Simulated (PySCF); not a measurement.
# Predicted spectroscopic data

Theory: geometry from GFN2-xTB, shieldings: GIAO PBE0/pcSseg-1, in PySCF 2.14 (a single conformation, no solvent, fast rotation and ring inversion assumed for equivalent nuclei, relativity neglected).

Referencing at the same level of theory: $^{1}$H (σ = 31.72 ppm) and $^{13}$C (σ = 186.93 ppm) vs TMS. Where no couplings were computed, multiplicities follow the n + 1 count of equivalent neighbours, and m marks all less simple cases (inequivalent or close neighbours, rings, F or P nearby). Shifts are as computed. Against solution values, carbons near 30 ppm lie about +3 ppm off and those near 130 ppm about +5 ppm (rms about the fit 2.1 ppm; single classes can miss by 10 ppm). Of 1328 compounds with measured shifts, 309 miss one by over three times the rms of a fit or turn the order of signals round; such compounds aren't used in these exercises. Signals without a measured value on file couldn't be tested in this way; 1H shifts scatter by 0.2 ppm about their fit, and single ones miss by 0.5 ppm.

Compound 1 (C8H8O). $^{1}$H NMR (600 MHz, computed): δ 7.14 (m, 1H), 7.11 (m, 1H), 7.09 (m, 1H), 7.07 (m, 1H), 6.94 (m, 1H), 2.37 (s, 3H). $^{13}$C{$^{1}$H} NMR (computed): δ 188.1 (C), 152.8 (CH), 152.5 (C), 151.8 (CH), 142.3 (CH), 140.3 (CH), 139.0 (CH), 30.3 (CH3). Structure: `O=C1C=CC=C(C)C=C1`.

Compound 2 (C8H8O). $^{1}$H NMR (600 MHz, computed): δ 10.14 (s, 1H), 8.16 (d, 2H), 7.66 (d, 2H), 2.60 (s, 3H). $^{13}$C{$^{1}$H} NMR (computed): δ 195.1 (CH), 151.5 (C), 138.6 (C), 137.3 (CH), 134.6 (CH), 24.6 (CH3). Structure: p-tolualdehyde.

Timing: of two timed runs behind this (PBE0/pcSseg-1 NMR shielding; inputs of 17 atoms), the shorter took 20 s of wall time and the longer 28 s, on one thread of Arm Neoverse V1 or Intel Xeon 6975P-C. The hosts were shared with other jobs, which can slow a run.
